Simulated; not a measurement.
Pu49+, 45 electrons, occupied as [Kr] 4d9.

All-electron calculation, scalar-relativistic Kohn-Sham, PBE, spin-polarised, spherical densities, finite nucleus; open shells are filled with parallel spins first (spin-orbit coupling, left out, can overturn this in heavy ions); Fermi nuclear charge, rms radius 5.8948 fm. Program: a radial shooting solver on a logarithmic mesh with Libxc functionals.

Energy parts (Ry):
total: -55824.8583
kinetic: 66741.5346
electron-nucleus: -133716.9904
Hartree: 11934.9661
exchange-correlation: -784.3685

Orbitals (lengths in bohr, moments of r in powers of bohr; <r^-3> diverges for s and p1/2; r(max) is where P^2 peaks; r(90%) holds 90 % of the orbital's charge):
orbital  occ.  eigenvalue (Ry)    r(max)  <r^-3>      <r>  r(90%)
1s up       1        -9153.801  0.007817       -  0.01323  0.0245
1s down     1        -9153.799  0.007817       -  0.01323  0.0245
2s up       1        -1867.267   0.04673       -  0.05549  0.0868
2s down     1        -1867.161   0.04673       -  0.05549  0.0868
2p up       3        -1571.122   0.04016   52070  0.05199  0.0851
2p down     3        -1571.030   0.04016   52070  0.05199  0.0851
3s up       1        -601.9006    0.1320       -   0.1422   0.209
3s down     1        -601.8490    0.1320       -   0.1422   0.209
3p up       3        -519.6306    0.1351   12990   0.1464   0.219
3p down     3        -519.5735    0.1351   12990   0.1464   0.219
3d up       5        -451.5871    0.1105    1415   0.1331   0.205
3d down     5        -451.4985    0.1105    1415   0.1331   0.205
4s up       1        -265.2044    0.2840       -   0.2906   0.412
4s down     1        -264.9749    0.2840       -   0.2906   0.412
4p up       3        -235.8154    0.3003    4174   0.3068   0.438
4p down     3        -235.5916    0.3003    4171   0.3069   0.439
4d up       5        -208.9772    0.2964   444.7   0.3067   0.447
4d down     4        -208.7515    0.2964   444.6   0.3068   0.447

The highest occupied level is 4d down at -2840.2 eV. The density falls to 0.001 e/bohr^3 at r = 0.87 bohr. Summed over all electrons, <r^2> = 2.228 bohr^2, which gives a Langevin (diamagnetic) susceptibility term of -1.76 x 10^-6 cm^3/mol. The spin density at the nucleus is -28.97 e/bohr^3 (1s -3.56, 2s -35.42, 3s 3.44, 4s 6.58). For comparison, the ionisation energy in NIST's Atomic Spectra Database is 2844 eV (theoretical). In exact Kohn-Sham theory the highest level is minus the ionisation energy; the functional's error, spin-orbit coupling or QED terms that a run lacks, the filling of open shells and the uncertainty of a tabulated value can all part the two. Spin moment in Bohr magnetons: 1.

Run time: the run behind this took 0.18 s of wall time on one thread (processor not recorded).
